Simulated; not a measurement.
Correcting a cheap level on molecular compounds of Ge

The vertical ionisation energy (cation less neutral) in eV of 6 molecular compounds of Ge: x at B3LYP-D4/def2-TZVPP, y at CCSD(T)/def2-TZVPP. Shapes, held fixed at every level: PBE0-D4/def2-TZVP. Flexible molecules stand in one conformer, not always the lowest. Programs: an electronic-structure code.

```
                                            molecule  x (eV)  y (eV)
                                             Ge(SH)4    9.25    9.72
                  Ge(CH3)3Br (bromotrimethylgermane)    9.73    9.99
             C3H6F2Ge (SMILES C=C[CH2][GeH]([F])[F])    9.81   10.05
GeSi2NH7ClF (SMILES [F][GeH]([Cl])[N]([SiH3])[SiH3])    9.84       ?
                                          GeH(SH)Cl2   10.26   10.32
                                          GeH2(CH3)2   10.64   10.85
```

Fit y = c + s·x to the known rows and predict y for GeSi2NH7ClF.


1. Means of the 5 rows: x = 9.9380, y = 10.186.
2. Σ(Δx)² = 1.1295, Σ(Δx·Δy) = 0.88806, so the slope is 0.88806/1.1295 = 0.78624.
3. Intercept: 10.186 − (0.78624) × 9.9380 = 2.372. The largest residual of the fit is 0.12.
4. GeSi2NH7ClF: 2.372 + 0.78624 × 9.84 = 10.11 eV.

CCSD(T)/def2-TZVPP gives 10.11 eV, so the prediction is off by 0.00 eV: they agree to the digits shown. Uncorrected, B3LYP-D4/def2-TZVPP misses GeSi2NH7ClF by -0.27 eV, and the other rows by 0.25 on average. The line removes about 100 % of this miss, partly by chance. Left out in turn, the other rows are missed by 0.15 eV on average. Cations run unrestricted. Relativity is left out for Br, Ge. Outer-core shells of Br, Ge are correlated, in sets that cover them unevenly.

Wall time of the runs with 6 to 14 atoms in the input: B3LYP-D4/def2-TZVPP single point (6 runs), 2.6 to 18 s each on 2 to 3 threads, plus one NVIDIA H100 GPU for 4 of the runs; CCSD(T)/def2-TZVPP single point (6 runs), 5.5 to 26 s each on one NVIDIA H100 GPU, with 2 to 3 threads. They ran on 2 to 3 threads of AMD EPYC 7R13 (where recorded), plus one NVIDIA H100 GPU for 10 of the runs. This isn't a like-for-like benchmark. Some hosts and some GPUs were shared, and the program was a development build.
